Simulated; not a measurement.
**A geometry optimisation of C4H9BO2 with r2SCAN-D4/def2-SVP**

The starting geometry of this gas-phase singlet was optimised with GFN2-xTB; its bonds are those of `B[C@@H]1CO[C@@H]1OC`.

```xyz
16

C     1.3287   -0.0277   -0.5763
C     1.0867   -0.2450    0.9276
C    -0.2065    0.1394   -0.6361
C    -2.2308   -0.8498   -1.2700
B     1.9335   -1.1637   -1.4756
O    -0.3186   -0.0145    0.7727
O    -0.8208   -0.8684   -1.3650
H     1.8190   -1.0797   -2.6328
H     2.5135   -2.0541   -0.9926
H     1.8222    0.9253   -0.7800
H     1.2877   -1.2556    1.2915
H     1.5326    0.4903    1.6025
H    -0.5969    1.1251   -0.9495
H    -2.5871   -1.6870   -1.8655
H    -2.6332    0.0892   -1.6683
H    -2.5506   -0.9638   -0.2309
```

Question: Where would you expect an optimisation with r2SCAN-D4/def2-SVP to take it?

Answer: A new bond forms, giving a structure given below by its coordinates. Contacts that close: B5–O7 (2.77 → 1.71 Å).

The energy falls by 0.25 eV over 25 steps:

```json
{"step": "1", "E − E(last) (eV)": "0.252"}
{"step": "4", "E − E(last) (eV)": "0.168"}
{"step": "6", "E − E(last) (eV)": "0.156"}
{"step": "9", "E − E(last) (eV)": "0.143"}
{"step": "12", "E − E(last) (eV)": "0.138"}
{"step": "14", "E − E(last) (eV)": "0.134"}
{"step": "17", "E − E(last) (eV)": "0.058"}
{"step": "20", "E − E(last) (eV)": "0.002"}
{"step": "22", "E − E(last) (eV)": "0.000"}
{"step": "25", "E − E(last) (eV)": "0.000"}
```

Final geometry (Å):

```xyz
16

C     1.3874    0.1130   -0.5146
C     1.0823   -0.1664    0.9676
C    -0.0628    0.5684   -0.5526
C    -1.7597   -1.1098   -1.3281
B     1.0224   -1.1218   -1.5185
O    -0.3268    0.1855    0.7549
O    -0.5345   -0.4200   -1.5618
H     1.4377   -1.0876   -2.6584
H     0.8973   -2.2256   -1.0127
H     2.2008    0.8087   -0.7571
H     1.1925   -1.2073    1.3146
H     1.5247    0.5269    1.7029
H    -0.4907    1.5482   -0.8325
H    -1.8313   -1.8886   -2.0976
H    -2.5976   -0.4028   -1.4298
H    -1.7622   -1.5608   -0.3246
```

The end wasn't checked by frequencies. Run with an electronic-structure code, 110 s on 2 threads of Arm Neoverse V2 (shared host).
